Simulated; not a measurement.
The numbers below are computed, except where a source is named.
All-electron atom: Mt in [Rn] 5f14 6d7 7s2 (a chosen configuration; the ground configuration is not known). Level of theory: scalar-relativistic Kohn-Sham, PW91, spin-polarised, spherical densities, finite nucleus; open shells are filled with parallel spins first (spin-orbit coupling, left out, can overturn this in heavy ions); Fermi nuclear charge, rms radius 6.02 fm (estimated from 0.836 A^(1/3) + 0.57 fm) (a radial shooting solver on a logarithmic mesh with Libxc functionals).

X-ray form factor f0, the Fourier transform of the density (f0(0) = 109):

sin(theta)/lambda (1/angstrom),f0 (electrons)
0.05,107.547
0.1,103.744
0.15,98.729
0.2,93.408
0.25,88.231
0.3,83.351
0.4,74.552
0.5,66.977
0.6,60.528
0.8,50.442
1,43.137
1.25,36.530
1.5,31.525
2,23.699

Run time: the run behind this took 0.56 s (wall time) on one thread (processor not recorded).
